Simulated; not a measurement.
Reactions of C$_{3}$H$_{8}$SSi, SMILES `C=CSC[SiH3]`.

Calculated with an electronic-structure code (gas phase, PBE0-D4/def2-TZVP geometries, no zero-point term in ΔE). CCSD(T)/CBS adds triple-zeta CCSD(T) − MP2 to the extrapolated MP2 energy (def2 sets, frozen cores). This one scheme is used for every species. DFT in def2-TZVPP. Elements past krypton have def2 core potentials. For Sb, Se outer-core shells are correlated without core-valence functions, which leaves a few kJ/mol of doubt a bond. Scalar relativity is left out up to krypton. Each species was taken in one conformer, which may not be the lowest.

| reaction | CCSD(T)/CBS(def2) (eV) |
| --- | --- |
| `C=CSC[SiH3]` + `[OH][Al]([SH])[SH]` → `[SiH3][O][Al]([SH])[SH]` + `C=CSC` | -1.20 |
| `C=CSC[SiH3]` + `CS[SiH2]O` → `CS[SiH2]O[SiH3]` + `C=CSC` | -1.14 |
| `C=CSC[SiH3]` + `O[SiH2]F` → `C=CO[SiH2]F` + `[SiH3]CS` | 0.40 |
| `C=CSC[SiH3]` + `[CH3][SbH][SH]` → `[CH3][Sb]([SiH3])[SH]` + `C=CSC` | -0.45 |
| `C=CSC[SiH3]` + `FCS` → `FCSC[SiH3]` + `C=CS` | -0.01 |
| `C=CSC[SiH3]` + `NC(Cl)=[Se]` → `[SiH3]NC(Cl)=[Se]` + `C=CSC` | -0.56 |
| `C=CSC[SiH3]` + `CC(=N)Cl` → `C/C(Cl)=N\[SiH3]` + `C=CSC` | ? |
| `C=CSC[SiH3]` + `BN` → `BNC=C` + `[SiH3]CS` | 0.07 |
| `C=CSC[SiH3]` + `OCO` → `OCOC[SiH3]` + `C=CS` | ? |
| `C=CSC[SiH3]` + `C#CO` → `C#CO[SiH3]` + `C=CSC` | ? |

(1) Fill in the missing values. (Estimate.)

Largest T1 diagnostic: 0.016, for `NC(Cl)=[Se]`.

Answers

(1) The calculation gave: `C=CSC[SiH3]` + `CC(=N)Cl` → `C/C(Cl)=N\[SiH3]` + `C=CSC`: -0.37 eV; `C=CSC[SiH3]` + `OCO` → `OCOC[SiH3]` + `C=CS`: +0.60 eV; `C=CSC[SiH3]` + `C#CO` → `C#CO[SiH3]` + `C=CSC`: -0.99 eV.

Wall-clock times of runs on species here (5 to 13 atoms): PBE0-D4/def2-TZVPP single point (24 runs), 0.45 to 5.5 s each; PBE0-D4/def2-TZVP relaxation (24 runs), 3.3 s to 3.6 min each; CCSD(T)/def2-TZVPP single point (24 runs), 2.1 s to 5.3 min each; PBE0-D4/def2-TZVP vibrational analysis (17 runs), 9 s to 3 min each. They ran on 2 to 4 threads of various AMD EPYC, Arm Neoverse and Intel Xeon processors (where recorded). Some hosts were shared, and the program was a development build.
